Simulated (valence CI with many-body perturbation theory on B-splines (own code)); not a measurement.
## Lv77+: calculated level list

Computed by configuration interaction combined with many-body perturbation theory (CI+MBPT): three valence electrons over a frozen Dirac-Fock core [Kr], a basis of 9 s, 9 p, 10 d, 8 f, 5 g, 3 h, 1 i functions for each j, with the one-electron correlation potential Σ1 (screened to all orders), the two-electron term Σ2, the three-electron term Σ3, Breit, model QED; selected single and double excitations, second order for the rest (own B-spline code, finite nucleus).

No measured spectrum was set against this ion. As an estimate, large intervals hold to a few tenths of a per cent, small ones and those within an open d or f shell to about a per cent. The list stops below the first excitations out of the core. Only levels of the ground parity were solved; by the run's estimate the other parity begins above the list, which can be wrong where configurations are misplaced. The start configuration was taken from a lighter ion of the sequence.

Levels 1 to 7 of 7, with energies above the lowest level, (4d3/2^3) J=3/2. "Leading %" is the weight of the configuration and term that name the level; weights of strongly mixed levels are sums over their largest components and can fall short. In the jj column 3d3/2^4 stands for four electrons in 3d with j = 3/2. Lifetimes count E1, E2, E3, M1 and M2 decay at the calculated energies, and are blank where another channel may lead or the interval is too uncertain; long ones can be off by a factor of two.

```json
{"No.": "1", "Configuration": "4d3", "Term": "2D", "J": "3/2", "E (cm⁻¹)": "0", "Leading %": "44", "Second component": "36 % 4d3 4F", "Lifetime": "", "Leading jj": "4d3/2^3 (100 %)"}
{"No.": "2", "Configuration": "4d3", "Term": "4F", "J": "5/2", "E (cm⁻¹)": "1486100", "Leading %": "77", "Second component": "21 % 4d3 2D", "Lifetime": "14.9 ns", "Leading jj": "4d3/2^2 4d5/2 (100 %)"}
{"No.": "3", "Configuration": "4d3", "Term": "4P", "J": "3/2", "E (cm⁻¹)": "1517100", "Leading %": "38", "Second component": "35 % 4d3 4F", "Lifetime": "19.4 ns", "Leading jj": "4d3/2^2 4d5/2 (100 %)"}
{"No.": "4", "Configuration": "4d3", "Term": "2H", "J": "9/2", "E (cm⁻¹)": "1544900", "Leading %": "51", "Second component": "40 % 4d3 2G", "Lifetime": "", "Leading jj": "4d3/2^2 4d5/2 (100 %)"}
{"No.": "5", "Configuration": "4d3", "Term": "2G", "J": "7/2", "E (cm⁻¹)": "1550800", "Leading %": "51", "Second component": "27 % 4d3 2F", "Lifetime": "6.09 μs", "Leading jj": "4d3/2^2 4d5/2 (100 %)"}
{"No.": "6", "Configuration": "4d3", "Term": "4P", "J": "1/2", "E (cm⁻¹)": "1551000", "Leading %": "55", "Second component": "45 % 4d3 2P", "Lifetime": "52.3 ns", "Leading jj": "4d3/2^2 4d5/2 (100 %)"}
{"No.": "7", "Configuration": "4d3", "Term": "2D", "J": "5/2", "E (cm⁻¹)": "1698300", "Leading %": "55", "Second component": "25 % 4d3 2F", "Lifetime": "276 ns", "Leading jj": "4d3/2^2 4d5/2 (100 %)"}
```

The ionisation energy to 4d2 3F_2 of the next ion comes out as 6290.5 eV. All 7 levels together are meant to be complete up to 2141100 cm⁻¹.

The calculation behind this took 50 s on one thread of Arm Neoverse V1. The host was shared with other jobs.
